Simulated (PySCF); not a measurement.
H6Al2O4, singlet, at the geometry of the source list; MP2/STO-3G (PySCF).

PySCF was given this input:
```python
from pyscf import gto, scf, mp

mol = gto.M(
    atom='''
Al    1.266300   -0.061900   -0.022200
Al   -1.271500    0.060800    0.027000
H    -0.057300    1.227500    0.023900
O     2.015800   -0.002900    1.430800
H     2.377700    0.039300    2.300900
O     1.953600    0.017400   -1.505100
H     2.259000    0.035900   -2.398000
H     0.053000   -1.223800   -0.006600
O    -1.977700   -0.035400    1.499800
H    -2.267600   -0.076500    2.397300
O    -2.010000    0.016000   -1.432300
H    -2.341300    0.003600   -2.315500
''',
    basis='sto-3g',
    charge=0,
    spin=0,
    verbose=4,
)

mf = scf.RHF(mol)
mf.kernel()

pt = mp.MP2(mf)
pt.kernel()
print('E(MP2) = %.10f' % pt.e_tot)
```

What the program printed (banner, timings and long lists left out):

```
PySCF version 2.14.0

[INPUT] verbose = 4
[INPUT] num. atoms = 12
[INPUT] num. electrons = 64
[INPUT] charge = 0
[INPUT] spin (= nelec alpha-beta = 2S) = 0
[INPUT] symmetry False subgroup None
[INPUT] Mole.unit = angstrom
[INPUT] Symbol           X                Y                Z      unit          X                Y                Z       unit  Magmom
[INPUT]  1 Al     1.266300000000  -0.061900000000  -0.022200000000 AA    2.392960191537  -0.116974047111  -0.041951919965 Bohr   0.0
[INPUT]  2 Al    -1.271500000000   0.060800000000   0.027000000000 AA   -2.402786767384   0.114895348374   0.051022605363 Bohr   0.0
[INPUT]  3 H     -0.057300000000   1.227500000000   0.023900000000 AA   -0.108281306938   2.319638817904   0.045164454377 Bohr   0.0
[INPUT]  4 O      2.015800000000  -0.002900000000   1.430800000000 AA    3.809309921898  -0.005480205761   2.703820139028 Bohr   0.0
[INPUT]  5 H      2.377700000000   0.039300000000   2.300900000000 AA    4.493201806378   0.074266236695   4.348070840012 Bohr   0.0
[INPUT]  6 O      1.953600000000   0.017400000000  -1.505100000000 AA    3.691768956950   0.032881234567  -2.844226790083 Bohr   0.0
[INPUT]  7 H      2.259000000000   0.035900000000  -2.398000000000 AA    4.268891315392   0.067841167872  -4.531563246707 Bohr   0.0
[INPUT]  8 H      0.053000000000  -1.223800000000  -0.006600000000 AA    0.100155484602  -2.312646831243  -0.012472192422 Bohr   0.0
[INPUT]  9 O     -1.977700000000  -0.035400000000   1.499800000000 AA   -3.737311356552  -0.066896304810   2.834211241623 Bohr   0.0
[INPUT] 10 H     -2.267600000000  -0.076500000000   2.397300000000 AA   -4.285142960064  -0.144564048529   4.530240438420 Bohr   0.0
[INPUT] 11 O     -2.010000000000   0.016000000000  -1.432300000000 AA   -3.798349510376   0.030235617993  -2.706654728215 Bohr   0.0
[INPUT] 12 H     -2.341300000000   0.003600000000  -2.315500000000 AA   -4.424415775444   0.006803014048  -4.375660841430 Bohr   0.0

nuclear repulsion = 361.32857280772
number of shells = 28
number of NR pGTOs = 132
number of NR cGTOs = 44
basis = sto-3g
ecp = {}

******** <class 'pyscf.scf.hf.RHF'> ********
method = RHF
initial guess = minao
damping factor = 0
level_shift factor = 0
DIIS = <class 'pyscf.scf.diis.CDIIS'>
diis_start_cycle = 1
diis_space = 8
diis_damp = 0
SCF conv_tol = 1e-09
SCF conv_tol_grad = None
SCF max_cycles = 50
direct_scf = True
direct_scf_tol = 1e-13
Set gradient conv threshold to 3.16228e-05
Initial guess from minao.
init E= -777.23531573794
  HOMO = -0.408078810279042  LUMO = -0.0192334820555453  gap/eV = 10.58102
cycle= 1 E= -776.632298598788  delta_E= 0.603  |g|= 0.855  |ddm|= 4.06
  HOMO = -0.161217646466847  LUMO = 0.358146956243062  gap/eV = 14.13263
cycle= 2 E= -776.876645090338  delta_E= -0.244  |g|= 0.157  |ddm|= 1.37
  HOMO = -0.268266308764721  LUMO = 0.34685557282805  gap/eV = 16.73832
cycle= 3 E= -776.885891527909  delta_E= -0.00925  |g|= 0.0261  |ddm|= 0.262
  HOMO = -0.275872074934001  LUMO = 0.336877169695687  gap/eV = 16.67376
cycle= 4 E= -776.886174859191  delta_E= -0.000283  |g|= 0.00221  |ddm|= 0.0431
  HOMO = -0.275447832328543  LUMO = 0.337449163827131  gap/eV = 16.67778
cycle= 5 E= -776.88617740786  delta_E= -2.55e-06  |g|= 0.000365  |ddm|= 0.00448
  HOMO = -0.275413984978965  LUMO = 0.337515264472229  gap/eV = 16.67865
cycle= 6 E= -776.886177514278  delta_E= -1.06e-07  |g|= 9.33e-05  |ddm|= 0.00106
  HOMO = -0.275419324209924  LUMO = 0.337512689858674  gap/eV = 16.67873
cycle= 7 E= -776.886177523157  delta_E= -8.88e-09  |g|= 1.41e-05  |ddm|= 0.000391
  HOMO = -0.275419301011374  LUMO = 0.337513227320536  gap/eV = 16.67874
cycle= 8 E= -776.886177523361  delta_E= -2.04e-10  |g|= 2.85e-06  |ddm|= 5.78e-05
  HOMO = -0.275419252787392  LUMO = 0.337513364000931  gap/eV = 16.67875
Extra cycle  E= -776.886177523365  delta_E= -4.09e-12  |g|= 1.13e-06  |ddm|= 6.77e-06
converged SCF energy = -776.886177523365

******** <class 'pyscf.mp.mp2.RMP2'> ********
nocc = 32, nmo = 44
E(RMP2) = -777.068530626419  E_corr = -0.182353103053755
E(SCS-RMP2) = -777.076573640796  E_corr = -0.190396117431333
E_corr(same-spin) = -0.0328010841151988
E_corr(oppo-spin) = -0.149552018938556
E(MP2) = -777.0685306264
```
